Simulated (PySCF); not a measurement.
**Input and output**

Pb(CN)2 (singlet). PySCF 2.14.0, RKS CAM-B3LYP, Pb def2-SVP with ECP60, C def2-SVP, N def2-SVP; non-relativistic Hamiltonian with scalar-relativistic core potentials where named; density fitting; no spin-orbit coupling. Purpose: singlet excitations, Tamm-Dancoff CAM-B3LYP.

```python
mol = gto.M(atom='''
Pb     0.23945     1.46615    -0.00000
C     -0.01838    -0.11253     1.65702
N     -0.13283    -0.81328     2.59402
C     -0.01838    -0.11253    -1.65702
N     -0.13283    -0.81328    -2.59402''',
    basis={'Pb': 'def2-SVP', 'C': 'def2-SVP', 'N': 'def2-SVP'},
    ecp={'Pb': 'def2-SVP'},
    charge=0, spin=0)
mf = dft.RKS(mol, xc='CAMB3LYP')
mf.grids.atom_grid = (50, 194)
mf = mf.density_fit()  # fitting sets: Pb def2-universal-JKFIT, C def2-universal-JKFIT, N def2-universal-JKFIT
mf.conv_tol = 1e-08; mf.max_cycle = 55
mf.kernel(dm0)  # dm0: converged density of the relaxed state
td = mf.TDA(); td.nstates = 8; td.kernel()
```

Run from Python with OMP_NUM_THREADS=2; the lines above give its settings. Where DIIS fails, smearing, a level shift and second-order steps follow.
It took 14 s on 2 threads of INTEL(R) XEON(R) PLATINUM 8581C CPU @ 2.30GHz (Emerald Rapids), on a shared host, from an already converged density.

Problem. Where do the frontier levels lie, over both spins?

Solution. HOMO -10.19 eV, LUMO -3.32 eV. 

Problem. What are the Mulliken charges and spins?

Solution. 
| atom | charge (e) | spin (e) |
| --- | --- | --- |
| Pb1 | 0.810 | 0.000 |
| C2 | -0.377 | 0.000 |
| N3 | -0.028 | 0.000 |
| C4 | -0.377 | 0.000 |
| N5 | -0.028 | 0.000 |

Problem. Which singlet excitations follow (Tamm-Dancoff, 8 states)?

Solution. 
| state | eV | oscillator strength |
| --- | --- | --- |
| 1 | 3.70 | 0.0293 |
| 2 | 4.18 | 0.0000 |
| 3 | 4.66 | 0.0036 |
| 4 | 4.81 | 0.0406 |
| 5 | 4.89 | 0.0000 |
| 6 | 5.03 | 0.0287 |
| 7 | 6.40 | 0.0063 |
| 8 | 6.84 | 0.1932 |

The geometry was relaxed with TPSS (Pb def2-SVP with ECP60, C def2-SVP, N def2-SVP).
